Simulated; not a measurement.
A set of 12 reactions (isomerisation), with CCSD(T)/CBS values in kJ/mol:

```
                                  reaction      ΔE
     `N[Si]1(F)CS1` → `N[Si@@H]1S[C@@H]1F`   235.7
   `[CH3][Al]([NH2])[OH]` → `OC[NH][AlH2]`   282.4
                 `CCC(C)CS` → `CC(C)(C)CS`   -11.4
           `CC1[SiH2]B1F` → `FB1CC1[SiH3]`   -42.2
                 `C1=CCCC=C1` → `C=CCC#CC`   136.7
      `CC1C=CCC1` → `C1C[C@@H]2C[C@@H]2C1`    26.9
`O[Si@@H](F)[C@@H]1CO1` → `CC(=O)O[SiH2]F`  -121.7
         `NC1=C[SiH]1Cl` → `C=C1N[SiH]1Cl`    -3.3
             `CC(F)(F)C=O` → `C=CC(O)(F)F`    -7.8
          `[BH2][GaH][OH]` → `O[BH][GaH2]`   -63.0
             `C[SiH](N)CS` → `CN[SiH](C)S`   -35.0
      `C=C[SiH](N)Cl` → `C/C(Cl)=N\[SiH3]`   197.8
```

Isolated molecules relaxed with PBE0-D4/def2-TZVP; ΔE leaves out vibrations. CBS: MP2 limit from def2 TZ/QZ plus the TZ coupled-cluster correction, frozen cores. DFT in def2-TZVPP. B3LYP here is the variant with VWN-RPA as its local correlation; programs differ in this. For Ga outer-core shells are correlated without core-valence functions, which leaves a few kJ/mol of doubt a bond. Scalar relativity is left out up to krypton. One conformer a species, not always the lowest.

Problem. Give the mean, mean absolute and largest difference (level minus CCSD(T)/CBS, kJ/mol) for: r2SCAN-D4, PBE0-D4, B3LYP-D4, B2PLYP, PBE, r2SCAN, PBE0, MP2/def2-TZVPP, CCSD/def2-TZVPP, CCSD(T)/def2-TZVPP, HF/def2-QZVPP, MP2/def2-QZVPP, HF/CBS(def2), CCSD/CBS(def2). (An estimate is asked.)

Solution. The calculation gave: 
| level | mean | mean absolute | largest |
| --- | --- | --- | --- |
| r2SCAN-D4 | -2.8 | 6.0 | -19.0 |
| PBE0-D4 | -3.1 | 9.4 | 16.6 |
| B3LYP-D4 | -4.4 | 7.2 | -18.7 |
| B2PLYP | -3.5 | 5.8 | -14.3 |
| PBE | -5.4 | 11.3 | -31.1 |
| r2SCAN | -2.9 | 6.0 | -19.1 |
| PBE0 | -3.6 | 9.3 | -17.1 |
| MP2/def2-TZVPP | -0.6 | 3.9 | -11.0 |
| CCSD/def2-TZVPP | -2.1 | 3.1 | -6.7 |
| CCSD(T)/def2-TZVPP | -2.1 | 2.6 | -8.6 |
| HF/def2-QZVPP | -6.4 | 13.4 | -37.6 |
| MP2/def2-QZVPP | 0.7 | 4.2 | -10.5 |
| HF/CBS(def2) | -6.4 | 13.4 | -37.7 |
| CCSD/CBS(def2) | 0.0 | 2.0 | -5.3 |

The largest T1 diagnostic in the set is 0.015, for `[BH2][GaH][OH]` (customary mark 0.02).

CCSD(T)/CBS is a level of theory with its own doubt, and the functionals carry their triple-zeta basis error, so these figures describe this set and don't rank the functionals.

Wall-clock times of runs on species here (7 to 18 atoms): PBE0-D4/def2-TZVPP single point (24 runs), 1.8 to 13 s each on 2 to 4 threads, plus one NVIDIA H100 GPU for 4 of the runs; B3LYP-D4/def2-TZVPP single point (24 runs), 2.5 to 11 s each on 2 to 4 threads, plus one NVIDIA H100 GPU for 4 of the runs; PBE0-D4/def2-TZVP relaxation (24 runs), 10 s to 3 min each on 2 to 4 threads, plus one NVIDIA H100 GPU for 4 of the runs; PBE0-D4/def2-TZVP vibrational analysis (12 runs), 55 s to 4.9 min each on 2 to 4 threads, plus one NVIDIA H100 GPU for 2 of the runs. They ran on various AMD EPYC, Arm Neoverse and Intel Xeon processors (where recorded). Some hosts and some GPUs were shared, so the times are rough. The program was a development build.
